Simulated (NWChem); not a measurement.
System: AlH4SF; SMILES of its parts S.[F][AlH2]

NWChem printed, in part:

```
             Northwest Computational Chemistry Package (NWChem) 7.3.0
             --------------------------------------------------------

                             Geometry "geometry" -> ""
                             -------------------------

 Output coordinates in angstroms (scale by  1.889725989 to convert to a.u.)

  No.       Tag          Charge          X              Y              Z
 ---- ---------------- ---------- -------------- -------------- --------------
    1 Al                  13.0000    -0.68404400    -0.96815700     0.01633600
    2 H                    1.0000    -1.54465200    -0.92716500     1.35247500
    3 H                    1.0000    -1.32091400    -0.90964800    -1.43916600
    4 F                    9.0000     0.83686400    -1.66186200     0.13381400
    5 S                   16.0000     0.08848900     1.51638800     0.09593600
    6 H                    1.0000     0.92708500     1.43145500     1.14981600
    7 H                    1.0000     1.08630200     1.44691000    -0.80994600

 Effective nuclear repulsion energy (a.u.)     140.8748928598

  pbe96 is a nonlocal functional; adding pw91lda local functional.
                              NWChem Property Module
                              ----------------------

  itol2e modified to match energy
  convergence criterion.

                                 NWChem DFT Module
                                 -----------------

 Summary of "ao basis" -> "ao basis" (spherical)
 ------------------------------------------------------------------------------
       Tag                 Description            Shells   Functions and Types
 ---------------- ------------------------------  ------  ---------------------
 Al                         cc-pvtz                 12       34   5s4p2d1f
 H                          cc-pvtz                  6       14   3s2p1d
 F                          cc-pvtz                 10       30   4s3p2d1f
 S                          cc-pvtz                 12       34   5s4p2d1f

  itol2e modified to match energy
  convergence criterion.

[...]

          -----------------------
          Electric field gradient
          -----------------------

 1 a.u. = 0.324123 10**(16) esu/cm**3  ( or statvolts/cm**2 ) = 0.97174 10**(22) v/m**2

 ------------------------------------------------------------
   Atom      X         Y         Z
 ------------------------------------------------------------
    1 Al  -1.29266  -1.82955   0.03087
 ------------------------------------------------------------

 Electric field gradient in molecular frame (a.u.)
         XX             YY             ZZ             XY             XZ             YZ
 ------------------------------------------------------------------------------------------
        0.205044      -0.869463       0.664419      -0.326920      -0.039095      -0.035814

 Principal components (a.u.) and orientation
 of principal axis w.r.t. absolute frame                      Asymmetry parameter eta
 --------------------------------------------------------------------------------------
       -0.962359       0.667773       0.294586                       0.387784

        0.270422      -0.079799       0.959429
        0.962344      -0.006253      -0.271764
        0.027685       0.996791       0.075103

 ------------------------------------------------------------
   Atom      X         Y         Z
 ------------------------------------------------------------
    2 H   -2.91897  -1.75209   2.55581
 ------------------------------------------------------------

 Electric field gradient in molecular frame (a.u.)
         XX             YY             ZZ             XY             XZ             YZ
 ------------------------------------------------------------------------------------------
        0.006168       0.049413      -0.055581       0.002424       0.068883      -0.003629

 Principal components (a.u.) and orientation
 of principal axis w.r.t. absolute frame                      Asymmetry parameter eta
 --------------------------------------------------------------------------------------
       -0.100319       0.050783       0.049537                       0.012417

       -0.543374       0.839081      -0.026235
        0.029131       0.050079       0.998320
        0.838985       0.541697      -0.051655

 ------------------------------------------------------------
   Atom      X         Y         Z
 ------------------------------------------------------------
    3 H   -2.49617  -1.71899  -2.71963
 ------------------------------------------------------------

 Electric field gradient in molecular frame (a.u.)
         XX             YY             ZZ             XY             XZ             YZ
 ------------------------------------------------------------------------------------------
        0.026258       0.049305      -0.075564       0.002491      -0.055664       0.005473

 Principal components (a.u.) and orientation
 of principal axis w.r.t. absolute frame                      Asymmetry parameter eta
 --------------------------------------------------------------------------------------
       -0.100329       0.050787       0.049543                       0.012398

        0.402867       0.914476      -0.037842
       -0.040149       0.058962       0.997453
        0.914377      -0.400322       0.060469

 ------------------------------------------------------------
   Atom      X         Y         Z
 ------------------------------------------------------------
    4 F    1.58144  -3.14046   0.25287
 ------------------------------------------------------------

[...]
```

Level: PBE/cc-pVTZ. Coordinates come from a B3LYP/6-31G* (spherical d) optimisation. NWChem prints the field gradient with the sign opposite to the second derivative of the potential.

Q: Which NWChem input produces such a log?

A: Several could match; the one computed here: the input that was run:
```
start job
memory heap 200 mb stack 900 mb global 1100 mb
geometry units angstroms noautosym nocenter noautoz
  Al    -0.684044    -0.968157     0.016336
  H     -1.544652    -0.927165     1.352475
  H     -1.320914    -0.909648    -1.439166
  F      0.836864    -1.661862     0.133814
  S      0.088489     1.516388     0.095936
  H      0.927085     1.431455     1.149816
  H      1.086302     1.446910    -0.809946
end
basis spherical
  * library cc-pvtz
end
dft
  xc xpbe96 cpbe96
  iterations 150
end
property
  efieldgrad
end
task dft property
```
